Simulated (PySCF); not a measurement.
Identify the unknown among the candidates.

All candidates are C5H12N2Si2.

* Dipole: 2.55 D [PBE0/pcSseg-1]
* 13C NMR: chemical shifts (computed TMS as zero) by class: 148.5 (1 C), 138.3 (1 C), 121.6 (1 C), -1.6 (2 C) ppm [GIAO PBE0/pcSseg-1]
* 1H NMR: chemical shifts (computed TMS as zero) by class: 7.70 (1 H), 6.88 (1 H), 5.46 (1 H), 4.53 (3 H), 0.59 (6 H) ppm [GIAO PBE0/pcSseg-1]
* Rotational structure: rotational constants A, B, C: 2.471, 0.628, 0.529 GHz [GFN2-xTB]
* NMR, other nuclei: isotropic shieldings of nuclei other than C and H, by class: -107 (1 N), 21 (1 N), 355 (1 Si), 432 (1 Si) ppm [GIAO PBE0/pcSseg-1]

Electronic properties: PySCF, gas phase, density fitting. Levels stand in brackets. One conformer (not necessarily the lowest) at the GFN2-xTB geometry, without solvent, vibrations or thermal averaging. NMR classes are plain means over equivalent atoms (diastereotopic ones count apart unless rotation or inversion swaps them), as if these changed places fast.

Problem. Which candidate is it?
A. `C#C[SiH2]N(CC)[SiH2]N=C`
B. `C[SiH](C)n1ccc([SiH3])n1`
C. `C#CC[C@@H]1C[SiH2][Si@@H](N)N1`
D. `C#CCN([SiH2]C)[SiH2]N=C`
E. `CN[Si@H]1C=C[Si@H](N)C=C1`

Solution. B. It is `C[SiH](C)n1ccc([SiH3])n1`. Numbering: `[CH3:1][SiH:2]([CH3:3])[n:4]1[cH:5][cH:6][c:7]([SiH3:8])[n:9]1`. Its formula, C5H12N2Si2, gives 3 degrees of unsaturation: 1 ring and 2 π bonds in the structure found (Kekulé form). 5 carbons fall into 4 classes; from least to most shielded: substituted aromatic carbon [C7] (148.5 ppm), aromatic CH next to a ring nitrogen [C5] (138.3 ppm), aromatic CH carbon [C6] (121.6 ppm), Si-methyl carbon [C1/C3] (-1.6 ppm, 2 C, up to 2.1 ppm apart in this geometry). Hydrogen classes from least to most shielded: 1 H on an aromatic CH next to a ring nitrogen, C5 (7.70 ppm), 1 H on an aromatic CH carbon, C6 (6.88 ppm), 1 H on an SiH silicon, Si2 (5.46 ppm), 3 H on an SiH3 silicon, Si8 (4.53 ppm), 6 H on 2 Si-methyl carbons, C1/C3 (0.59 ppm, a mean of values up to 1.4 ppm apart in this geometry). The other shieldings belong to: -107 ppm, pyridine-type nitrogen [N9]; 21 ppm, pyrrole-type nitrogen [N4]; 355 ppm, SiH silicon [Si2]; 432 ppm, SiH3 silicon [Si8]. The optimised geometry has point group C1 and is an asymmetric top.

The others, at the same levels:
- `C#C[SiH2]N(CC)[SiH2]N=C` fails: it has 5 carbon classes against 4; its computed 13C shifts are 172.3 (1 C), 104.8 (1 C), 86.1 (1 C), 41.4 (1 C), 16.9 (1 C) ppm, 1H shifts are 8.82 (1 H), 8.72 (1 H), 5.29 (2 H), 5.12 (2 H), 3.68 (2 H), 1.99 (1 H), 1.25 (3 H) ppm and rotational constant A is 2.025 GHz (against 2.471 GHz).
- `C#CCN([SiH2]C)[SiH2]N=C` fails: it has 5 carbon classes against 4; its computed 13C shifts are 174.4 (1 C), 87.9 (1 C), 79.0 (1 C), 39.7 (1 C), -2.2 (1 C) ppm, 1H shifts are 8.90 (1 H), 8.77 (1 H), 5.38 (2 H), 5.00 (2 H), 3.94 (2 H), 1.82 (1 H), 0.13 (3 H) ppm and rotational constant A is 1.615 GHz (against 2.471 GHz).
- `C#CC[C@@H]1C[SiH2][Si@@H](N)N1` fails: it has 5 carbon classes against 4; its computed 13C shifts are 88.7 (1 C), 76.3 (1 C), 56.0 (1 C), 34.5 (1 C), 17.2 (1 C) ppm, 1H shifts are 5.58 (1 H), 3.69 (1 H), 3.51 (1 H), 3.45 (1 H), 2.48 (1 H), 2.18 (1 H), 1.66 (1 H), 1.44 (1 H), 1.43 (1 H), 1.03 (1 H), -0.02 (2 H) ppm and rotational constant A is 1.627 GHz (against 2.471 GHz).
- `CN[Si@H]1C=C[Si@H](N)C=C1` fails: it has 3 carbon classes against 4; its computed 13C shifts are 156.0 (2 C), 154.2 (2 C), 31.8 (1 C) ppm, 1H shifts are 7.38 (2 H), 7.33 (2 H), 5.27 (1 H), 5.01 (1 H), 2.86 (3 H), 0.17 (2 H), -0.09 (1 H) ppm and rotational constant A is 2.598 GHz (against 2.471 GHz).

Each candidate is one conformer, not necessarily the lowest. Dipoles, sizes and rotational constants follow the conformer. The torsions of the flexible species, by atom-mapped SMILES:
- `[CH3:1][SiH:2]([CH3:3])[n:4]1[cH:5][cH:6][c:7]([SiH3:8])[n:9]1`: C1–Si2–N4–C5 -49°
- `[CH:1]#[C:2][SiH2:3][N:4]([CH2:5][CH3:6])[SiH2:7][N:8]=[CH2:9]`: C2–Si3–N4–C5 38°, Si3–N4–C5–C6 78°, Si3–N4–Si7–N8 168°, N4–Si7–N8–C9 -124°
- `[CH:1]#[C:2][CH2:3][N:4]([SiH2:5][CH3:6])[SiH2:7][N:8]=[CH2:9]`: C2–C3–N4–Si5 84°, C3–N4–Si5–C6 178°, C3–N4–Si7–N8 -151°, N4–Si7–N8–C9 -140°
- `[CH3:1][NH:2][Si@H:3]1[CH:4]=[CH:5][Si@H:6]([NH2:7])[CH:8]=[CH:9]1`: C1–N2–Si3–C4 55°, H–N7–Si6–C5 51°, H–N7–Si6–C5 -172°

The conformers of `C#CC[C@@H]1C[SiH2][Si@@H](N)N1` aren't listed.

Cost: 5 timed runs behind this (PBE0/pcSseg-1 NMR shielding; inputs of 21 atoms) took 40 s to 2.3 min of wall time each (median 1.9 min), on one thread of various Arm Neoverse and Intel Xeon processors (where recorded). Some hosts were shared with other jobs.
